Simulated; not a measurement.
Trial structure: C4H7 (intended: SMILES [CH]=C(C)C), bond C4-H10 stretched by 1.4 A.

```xyz
11

C     -0.6836     1.6379     0.2563
C     -0.1462     0.4658     0.1423
C      1.3410     0.2392     0.0955
C     -0.9603    -0.8174     0.0385
H     -1.6523     2.0757     0.3075
H      1.8789     1.1607     0.2985
H      1.6303    -0.5104     0.8312
H      1.6300    -0.1235    -0.8902
H     -2.0227    -0.6025    -0.0419
H     -0.2273    -2.1013    -1.9624
H     -0.7878    -1.4240     0.9252
```
Charge 0, spin multiplicity 2.

Calculation: PBE-D3(BJ)/def2-TZVP, unrestricted.

After 15 energy evaluations the energy has fallen by 99.0 kcal/mol and the intended bonds are there. Against the start: Newly counted as bonds: C4–H10 (2.49 → 1.10 Å). The end point (Cs): minimum.

Final geometry:
Distances (Å): C1–C2 1.317, C1–H5 1.087, C2–C3 1.509, C2–C4 1.517, C3–H6 1.096, C3–H7 1.102, C3–H8 1.102, C4–H9 1.097, C4–H10 1.102, C4–H11 1.102; angles (°): C2–C1–H5 137.7, C1–C2–C3 122.6, C1–C2–C4 121.7, C3–C2–C4 115.7, C2–C3–H6 111.6, C2–C3–H7 110.4, C2–C3–H8 110.4, H6–C3–H7 108.7, H6–C3–H8 108.7, H7–C3–H8 106.9, C2–C4–H9 112.1, C2–C4–H10 110.2, C2–C4–H11 110.2, H9–C4–H10 108.5, H9–C4–H11 108.5, H10–C4–H11 107.1.

At the end point <S²> = 0.76. Bonds are judged by distance (1.2 times the sum of covalent radii, 1.32 for bridging hydrogen, 1.5 where pieces are held stiffly; atoms across a flat four-ring of two O, N, S or halogen bridges, and doubly bridged s-block atoms, are not joined).
